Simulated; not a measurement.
Q: All-electron atom: At IV in [Hg] 6p2. All-electron calculation, Dirac Kohn-Sham, PBE, spin-unpolarised, spherical densities, finite nucleus; open shells are shared between the two j in proportion to 2j + 1; Fermi nuclear charge, rms radius 5.5391 fm. Program: a radial shooting solver on a logarithmic mesh with Libxc functionals. Some entries of the table are withheld. Estimate them.

| orbital | occ. | eigenvalue (eV) | <r^2> (bohr^2) | <1/r> (bohr^-1) |
|---|---|---|---|---|
| 1s1/2 | 2 | -95701.98 | (1) | 107.1 |
| 2s1/2 | 2 | -17359.69 | 0.004856 | 26.67 |
| 2p1/2 | 2 | -16704.40 | 0.003395 | 26.64 |
| 2p3/2 | 4 | -14104.68 | 0.004571 | 20.80 |
| 3s1/2 | 2 | -4257.950 | 0.03142 | 9.767 |
| 3p1/2 | 2 | -3959.048 | 0.02844 | 9.680 |
| 3p3/2 | 4 | -3373.006 | 0.03470 | 8.150 |
| 3d3/2 | 4 | -2883.112 | 0.02633 | 8.051 |
| 3d5/2 | 6 | -2759.860 | 0.02801 | 7.719 |
| 4s1/2 | 2 | -1025.908 | (2) | 4.162 |
| 4p1/2 | 2 | -894.3531 | 0.1503 | 4.054 |
| 4p3/2 | 4 | -748.0007 | 0.1802 | 3.526 |
| 4d3/2 | 4 | -533.9658 | 0.1847 | 3.335 |
| 4d5/2 | 6 | -506.6682 | 0.1947 | 3.218 |
| 4f5/2 | 6 | -227.7874 | 0.2043 | 2.906 |
| 4f7/2 | 8 | -221.2916 | 0.2101 | 2.862 |
| 5s1/2 | 2 | -215.9096 | 0.6975 | 1.770 |
| 5p1/2 | 2 | -168.8498 | 0.7834 | 1.652 |
| 5p3/2 | 4 | -139.0141 | 0.9513 | 1.459 |
| 5d3/2 | 4 | -71.8274 | 1.370 | 1.203 |
| 5d5/2 | 6 | -67.8650 | 1.460 | 1.161 |
| 6s1/2 | 2 | -47.1494 | 3.820 | 0.7035 |
| 6p1/2 | 0.666667 | -35.3851 | 4.960 | 0.6115 |
| 6p3/2 | 1.33333 | -31.1719 | 6.020 | 0.5476 |

A: 
(1) 1s1/2 <r^2> (bohr^2): 0.0003254
(2) 4s1/2 <r^2> (bohr^2): 0.1490

Timing: the calculation behind this took 0.25 s of wall time on one thread (processor not recorded).
